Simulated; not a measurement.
All-electron atom: Pa64+ in [Ar] 3d9.

Method: Dirac Kohn-Sham, PBE, spin-unpolarised, spherical densities, point nucleus; open shells are shared between the two j in proportion to 2j + 1; computed with a radial shooting solver on a logarithmic mesh with Libxc functionals.

Energy parts (eV):
total: -640526.07
kinetic: 798673.28
electron-nucleus: -1524170.93
Hartree: 93357.57
exchange-correlation: -8386.00

Orbitals (lengths in bohr, moments of r in powers of bohr; <r^-3> diverges for s and p1/2):
orbital  occ.  eigenvalue (eV)  <r^-3>  <1/r>       <r^4>  small-component weight
1s1/2       2        -117039.9       -  120.7   2.068e-07                1.24e-01
2s1/2       2        -25114.25       -  30.52  0.00002784                2.94e-02
2p1/2       2        -24379.82       -  30.38  0.00001596                2.95e-02
2p3/2       4        -20725.98   34230  22.58  0.00002948                2.51e-02
3s1/2       2        -9137.026       -  11.41   0.0008972                1.06e-02
3p1/2       2        -8820.249       -  11.30   0.0007526                1.05e-02
3p3/2       4        -7929.756    9044  9.232    0.001140                9.29e-03
3d3/2     3.6        -7455.515    1617  9.104   0.0006950                9.10e-03
3d5/2     5.4        -7269.092    1255  8.683   0.0007823                8.80e-03

The highest occupied level is 3d5/2 at -7269.1 eV. The density falls to 0.001 e/bohr^3 at r = 0.51 bohr. Summed over all electrons, <r^2> = 0.4203 bohr^2, which gives a Langevin (diamagnetic) susceptibility term of -0.333 x 10^-6 cm^3/mol. For comparison, the ionisation energy in NIST's Atomic Spectra Database is 7341 eV (theoretical). In exact Kohn-Sham theory the highest level is minus the ionisation energy, but local and semilocal functionals leave it too shallow, through self-interaction and a potential that decays too fast; potentials with the right tail come closer.

Beside tabulated values, note that spin-unpolarised runs miss the spin-polarisation part of the exchange energy of open shells.

Cost: the calculation behind this needed 0.08 s on one thread (processor not recorded).
